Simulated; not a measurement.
Computed with an electronic-structure code on PBE0-D4/def2-TZVP structures; ΔE is electronic, products minus reactants. CBS: MP2 limit from def2 TZ/QZ plus the TZ coupled-cluster correction, frozen cores. Functionals use def2-TZVPP. One conformer a species, not always the lowest.

Reaction (redistribution): `N[Si](F)([SiH3])S` + `CB(C)CO` → `O[Si](F)([SiH3])S` + `CB(C)CN`

```tsv
level	ΔE (kJ/mol)	difference from CCSD(T)/CBS
PBE-D4	-51.4	6.0
r2SCAN-D4	-55.0	2.4
ωB97X-V	-54.6	2.8
B2PLYP	-57.4	0.0
PBE	-51.9	5.5
r2SCAN	-55.1	2.3
PBE0	-53.8	3.6
HF/def2-TZVPP	-59.7	-2.3
MP2/def2-TZVPP	-60.4	-3.0
SCS-MP2/def2-TZVPP	-59.7	-2.3
CCSD(T)/def2-TZVPP	-57.7	-0.3
HF/def2-QZVPP	-60.1	-2.7
MP2/def2-QZVPP	-60.4	-3.0
SCS-MP2/def2-QZVPP	-59.6	-2.2
MP2/CBS(def2)	-60.1	-2.7
CCSD/CBS(def2)	-58.0	-0.6
CCSD(T)/CBS	-57.4	0
```

Largest T1 diagnostic among the species: 0.013.

CCSD(T)/CBS has its own doubt, a few kJ/mol and more with outer-core shells, so smaller differences from it don't rank the levels.

Wall-clock times of runs on species here (10 to 15 atoms): PBE-D4/def2-TZVPP single point (4 runs), 2.3 to 4.4 s each; CCSD(T)/def2-TZVPP single point (4 runs), 2.1 to 13 min each. They ran on 4 threads of various Arm Neoverse processors. The hosts were shared with other jobs. The program was a development build.
